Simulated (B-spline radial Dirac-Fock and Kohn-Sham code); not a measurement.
## Binding energies of No⁶⁺

System: No⁶⁺ in the configuration 1s2 2s2 2p6 3s2 3p6 3d10 4s2 4p6 4d10 4f14 5s2 5p6 5d10 5f10 6s2 6p6; nuclear rms radius 5.8989 fm (A = 259).

Input of the calculation (task.json; shells as n, l, electrons):

```json
{"items": [{
  "Z": 102,
  "q": 6,
  "cfg": [[1, 0, 2], [2, 0, 2], [2, 1, 6], [3, 0, 2], [3, 1, 6], [3, 2, 10], [4, 0, 2], [4, 1, 6], [4, 2, 10], [4, 3, 14], [5, 0, 2], [5, 1, 6], [5, 2, 10], [5, 3, 10], [6, 0, 2], [6, 1, 6]],
  "A": 259,
  "rrms": 5.8989,
  "do": ["binding"]
}]}
```

Run with: `python xray_run.py task.json out`

Calculated with a B-spline atomic structure program, using relaxed Dirac-Fock hole states (ΔSCF) with Breit and QED corrections and a finite nucleus. Electron correlation is not included. Energies are counted from the vacuum level.

All terms are in eV, carry their sign (relaxation lowers the binding energy) and add up to the binding energy; ⟨r⟩ is the mean radius of the orbital in the initial state.

| subshell | −ε (Koopmans) | relaxation | Gaunt | retardation | QED | binding energy | ⟨r⟩ (bohr) |
| --- | --- | --- | --- | --- | --- | --- | --- |
| K | 150481.2 | -114.41 | -768.44 | 74.95 | -372.08 | 149301.2 | 0.012 |
| L1 | 29559.0 | -67.78 | -99.33 | 8.09 | -66.10 | 29333.9 | 0.048 |
| L2 | 28593.7 | -74.54 | -165.58 | 14.11 | -8.97 | 28358.7 | 0.038 |
| L3 | 22102.1 | -65.93 | -98.19 | 24.89 | -9.42 | 21953.4 | 0.050 |
| M1 | 7861.5 | -38.53 | -20.70 | 1.79 | -15.42 | 7788.6 | 0.125 |
| M2 | 7417.8 | -40.47 | -33.93 | 2.27 | -2.57 | 7343.1 | 0.117 |
| M3 | 5869.1 | -35.73 | -19.55 | 5.23 | -2.66 | 5816.4 | 0.138 |
| M4 | 5187.1 | -39.89 | -14.95 | 1.54 | 0.97 | 5134.8 | 0.118 |
| M5 | 4896.3 | -38.43 | -10.59 | 1.67 | 0.29 | 4849.3 | 0.124 |
| N1 | 2234.4 | -18.28 | -5.09 | 0.45 | -4.25 | 2207.2 | 0.270 |
| N2 | 2026.2 | -18.60 | -8.41 | 0.52 | -0.61 | 1999.1 | 0.267 |
| N3 | 1597.2 | -16.12 | -4.34 | 1.31 | -0.66 | 1577.4 | 0.305 |
| N4 | 1271.3 | -16.65 | -2.68 | 0.22 | 0.30 | 1252.5 | 0.298 |
| N5 | 1195.6 | -15.96 | -1.60 | 0.27 | 0.12 | 1178.5 | 0.309 |
| N6 | 766.4 | -17.36 | -0.17 | -0.12 | 0.30 | 749.0 | 0.291 |
| N7 | 745.4 | -16.96 | 0.33 | -0.10 | 0.23 | 728.9 | 0.297 |
| O1 | 605.7 | -7.18 | -1.23 | 0.10 | -1.14 | 596.2 | 0.549 |
| O2 | 516.4 | -6.90 | -1.99 | 0.10 | -0.13 | 507.5 | 0.564 |
| O3 | 403.8 | -5.52 | -0.91 | 0.32 | -0.14 | 397.5 | 0.642 |
| O4 | 270.4 | -4.84 | -0.39 | 0.02 | 0.09 | 265.3 | 0.697 |
| O5 | 253.2 | -4.47 | -0.15 | 0.04 | 0.05 | 248.6 | 0.723 |
| O6,7 | 102.1 | -2.81 | 0.18 | -0.04 | 0.06 | 99.51 | 0.927 |
| P1 | 159.3 | -1.19 | -0.25 | 0.02 | -0.26 | 157.6 | 1.162 |
| P2 | 127.3 | -1.06 | -0.38 | 0.01 | -0.02 | 125.8 | 1.248 |
| P3 | 104.1 | -0.65 | -0.15 | 0.06 | -0.02 | 103.3 | 1.441 |

For the deepest level, K (1s), the Breit terms make up -0.464 % of the binding energy, QED -0.249 % and orbital relaxation -0.077 %.

Spin-orbit splittings: 2p 6405.3 eV, 3p 1526.7 eV, 3d 285.5 eV, 4p 421.7 eV, 4d 74.00 eV, 4f 20.16 eV, 5p 109.9 eV, 5d 16.62 eV.

Going to the tabulated ground configuration of the next ion removes an electron from O6,7 (5f), computed at 99.51 eV. NIST lists 97 ± 2 eV as the ionisation energy of this species (theoretical), -2.51 eV from the computed value. Where a p, d or f shell is open in either ion the computed value averages over both j values and all terms, while the table refers to the lowest levels; that difference holds spin-orbit splitting (largest in heavy or highly charged ions), term energies where several electrons share open shells, and correlation, and it can reach 10 % or more.
